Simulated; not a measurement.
**Molecular dynamics of CH₇BFN**

Input:

```yaml
crystal:
  periodic: [false, false, false]
  atoms:
    - { symbol: B, position_ang: [0.137461, -0.512825, -0.029669] }
    - { symbol: F, position_ang: [-0.692793, 0.650976, 1.21537] }
    - { symbol: H, position_ang: [1.247014, -0.051696, -0.102458] }
    - { symbol: H, position_ang: [-0.634867, -0.475449, -0.951508] }
    - { symbol: "N", position_ang: [-0.062617, -1.61424, 0.959162] }
    - { symbol: H, position_ang: [-0.787884, -2.295041, 0.720938] }
    - { symbol: C, position_ang: [1.06193, -2.224589, 1.680865] }
    - { symbol: H, position_ang: [1.610504, -2.955735, 1.058578] }
    - { symbol: H, position_ang: [1.767327, -1.431845, 1.973873] }
    - { symbol: H, position_ang: [0.713994, -2.736487, 2.594597] }
    - { symbol: H, position_ang: [-0.655969, -0.336169, 1.561555] }
basis:
  gaussian: { orbitals: "6-31G*" }
hamiltonian:
  xc: pbe
md:
  timestep: 0.5
  n_steps: 200
  ensemble: nve
  temperature: 300.0
  initial_velocities: maxwell_boltzmann
  seed: 9483
```

Run as:

```bash
$ dft run input.yaml --threads 1 --pin off --max-ram 2048MiB --backend cpu --events-out ev --progress --plain --runs-dir out
```

It starts at the highest image of a converged band, a first-order saddle point between two minima.

Output, in part (one step line in 7, the closing report, with atoms numbered from 0):

```
md step     0: t =     0.00 fs  T =   300.0 K  F+E_penalty+E_count = -6026.89878554 eV  E_kin = 0.349002 eV  conserved = -6026.54978355 eV  (26 SCF iters)
md step     7: t =     3.50 fs  T =    89.5 K  F+E_penalty+E_count = -6026.65030946 eV  E_kin = 0.104130 eV  conserved = -6026.54617982 eV  (32 SCF iters)
md step    14: t =     7.00 fs  T =   179.5 K  F+E_penalty+E_count = -6026.75789133 eV  E_kin = 0.208813 eV  conserved = -6026.54907813 eV  (31 SCF iters)
md step    21: t =    10.50 fs  T =   165.7 K  F+E_penalty+E_count = -6026.74150152 eV  E_kin = 0.192769 eV  conserved = -6026.54873217 eV  (31 SCF iters)
md step    28: t =    14.00 fs  T =   110.1 K  F+E_penalty+E_count = -6026.67478644 eV  E_kin = 0.128134 eV  conserved = -6026.54665216 eV  (31 SCF iters)
md step    35: t =    17.50 fs  T =   210.3 K  F+E_penalty+E_count = -6026.79380658 eV  E_kin = 0.244623 eV  conserved = -6026.54918380 eV  (31 SCF iters)
md step    42: t =    21.00 fs  T =   146.2 K  F+E_penalty+E_count = -6026.71792573 eV  E_kin = 0.170034 eV  conserved = -6026.54789197 eV  (32 SCF iters)
md step    49: t =    24.50 fs  T =   105.7 K  F+E_penalty+E_count = -6026.66975249 eV  E_kin = 0.122930 eV  conserved = -6026.54682272 eV  (32 SCF iters)
md step    56: t =    28.00 fs  T =   229.0 K  F+E_penalty+E_count = -6026.81524193 eV  E_kin = 0.266414 eV  conserved = -6026.54882797 eV  (31 SCF iters)
md step    63: t =    31.50 fs  T =   146.1 K  F+E_penalty+E_count = -6026.71627931 eV  E_kin = 0.169911 eV  conserved = -6026.54636877 eV  (32 SCF iters)
md step    70: t =    35.00 fs  T =   198.0 K  F+E_penalty+E_count = -6026.77795503 eV  E_kin = 0.230366 eV  conserved = -6026.54758907 eV  (27 SCF iters)
md step    77: t =    38.50 fs  T =   225.3 K  F+E_penalty+E_count = -6026.81025713 eV  E_kin = 0.262052 eV  conserved = -6026.54820519 eV  (31 SCF iters)
md step    84: t =    42.00 fs  T =   148.6 K  F+E_penalty+E_count = -6026.71888717 eV  E_kin = 0.172864 eV  conserved = -6026.54602347 eV  (31 SCF iters)
md step    91: t =    45.50 fs  T =   295.3 K  F+E_penalty+E_count = -6026.89214593 eV  E_kin = 0.343489 eV  conserved = -6026.54865676 eV  (31 SCF iters)
md step    98: t =    49.00 fs  T =   233.5 K  F+E_penalty+E_count = -6026.81872778 eV  E_kin = 0.271587 eV  conserved = -6026.54714108 eV  (31 SCF iters)
md step   105: t =    52.50 fs  T =   276.7 K  F+E_penalty+E_count = -6026.86965238 eV  E_kin = 0.321915 eV  conserved = -6026.54773703 eV  (31 SCF iters)
md step   112: t =    56.00 fs  T =   327.3 K  F+E_penalty+E_count = -6026.92927165 eV  E_kin = 0.380721 eV  conserved = -6026.54855031 eV  (30 SCF iters)
md step   119: t =    59.50 fs  T =   235.1 K  F+E_penalty+E_count = -6026.82030941 eV  E_kin = 0.273559 eV  conserved = -6026.54675016 eV  (30 SCF iters)
md step   126: t =    63.00 fs  T =   334.5 K  F+E_penalty+E_count = -6026.93823954 eV  E_kin = 0.389182 eV  conserved = -6026.54905786 eV  (30 SCF iters)
md step   133: t =    66.50 fs  T =   303.5 K  F+E_penalty+E_count = -6026.90107101 eV  E_kin = 0.353106 eV  conserved = -6026.54796549 eV  (30 SCF iters)
md step   140: t =    70.00 fs  T =   266.9 K  F+E_penalty+E_count = -6026.85739042 eV  E_kin = 0.310550 eV  conserved = -6026.54684037 eV  (31 SCF iters)
md step   147: t =    73.50 fs  T =   357.7 K  F+E_penalty+E_count = -6026.96512141 eV  E_kin = 0.416096 eV  conserved = -6026.54902581 eV  (30 SCF iters)
md step   154: t =    77.00 fs  T =   286.8 K  F+E_penalty+E_count = -6026.88110694 eV  E_kin = 0.333674 eV  conserved = -6026.54743308 eV  (30 SCF iters)
md step   161: t =    80.50 fs  T =   288.4 K  F+E_penalty+E_count = -6026.88301262 eV  E_kin = 0.335534 eV  conserved = -6026.54747845 eV  (26 SCF iters)
md step   168: t =    84.00 fs  T =   309.9 K  F+E_penalty+E_count = -6026.90836507 eV  E_kin = 0.360535 eV  conserved = -6026.54782997 eV  (30 SCF iters)
md step   175: t =    87.50 fs  T =   242.6 K  F+E_penalty+E_count = -6026.82865190 eV  E_kin = 0.282204 eV  conserved = -6026.54644757 eV  (29 SCF iters)
md step   182: t =    91.00 fs  T =   351.1 K  F+E_penalty+E_count = -6026.95756315 eV  E_kin = 0.408449 eV  conserved = -6026.54911452 eV  (31 SCF iters)
md step   189: t =    94.50 fs  T =   262.5 K  F+E_penalty+E_count = -6026.85275925 eV  E_kin = 0.305352 eV  conserved = -6026.54740751 eV  (30 SCF iters)
md step   196: t =    98.00 fs  T =   253.9 K  F+E_penalty+E_count = -6026.84250366 eV  E_kin = 0.295316 eV  conserved = -6026.54718783 eV  (31 SCF iters)
md step   200: t =   100.00 fs  T =   268.2 K  F+E_penalty+E_count = -6026.85982596 eV  E_kin = 0.312057 eV  conserved = -6026.54776910 eV  (27 SCF iters)
Total energy: -6026.85984849 eV, -221.4830142798 hartree
Atom 0 at     0.309679    -0.973747    -0.332745 Å, force     0.366068    -0.168831     0.337675 eV/Å
Atom 1 at    -0.939054     1.171320     1.575262 Å, force     0.027766    -0.017184    -0.055514 eV/Å
Atom 2 at     1.310646    -0.342108    -0.346907 Å, force     0.472307     0.284103     0.106832 eV/Å
Atom 3 at    -0.497087    -0.825862    -1.167725 Å, force    -0.736101    -0.004200    -0.504144 eV/Å
Atom 4 at     0.140217    -1.939131     0.666617 Å, force    -0.388670     0.618206    -0.254815 eV/Å
Atom 5 at    -0.711144    -2.501568     0.656709 Å, force     0.020107    -0.150990     0.099799 eV/Å
Atom 6 at     1.070552    -2.242032     1.737896 Å, force    -1.880849    -0.153562     0.047376 eV/Å
Atom 7 at     1.390212    -3.245324     1.659365 Å, force     0.732719    -1.679650    -0.130421 eV/Å
Atom 8 at     1.892594    -1.597853     1.692267 Å, force     1.606896     1.278846    -0.180841 eV/Å
Atom 9 at     0.600163    -2.145634     2.713045 Å, force    -0.279651     0.173661     0.589416 eV/Å
Atom 10 at    -0.852011     0.234177     1.501560 Å, force     0.059409    -0.180401    -0.055362 eV/Å
Dipole moment:     0.027246    -0.741390     0.266719 e Å
```

All steps were run. The conserved energy stayed within 0.37 meV per atom of its start (net change 0.18 meV per atom), so the integration is sound. A run of 0.1 ps of so small a system gives no equilibrium averages. The orbitals stay closed-shell, which can raise the energy where a bond breaks towards radicals; this wasn't checked here.

Between its relaxed ends the band would form F2–H11 and break B1–F2, N5–H11. These pairs go: F2–H11 1.05 → 0.94 Å, B1–F2 1.90 → 3.13 Å, N5–H11 1.53 → 2.53 Å. In the last frame they stand as after the step (other bonds may differ from the relaxed reactants and products). It ends as CH6BN + FH. Pairs count as bonded within 1.25 times the sum of covalent radii (0.12 Å more for H–H).

Last frame:

```xyz
11
Properties=species:S:1:pos:R:3
B 0.310 -0.974 -0.333
F -0.939 1.171 1.575
H 1.311 -0.342 -0.347
H -0.497 -0.826 -1.168
N 0.140 -1.939 0.667
H -0.711 -2.502 0.657
C 1.071 -2.242 1.738
H 1.390 -3.245 1.659
H 1.893 -1.598 1.692
H 0.600 -2.146 2.713
H -0.852 0.234 1.502
```

Run time: 7.8 min on 1 thread of Arm Neoverse V1, on a shared host, peak memory 0.11 GiB.
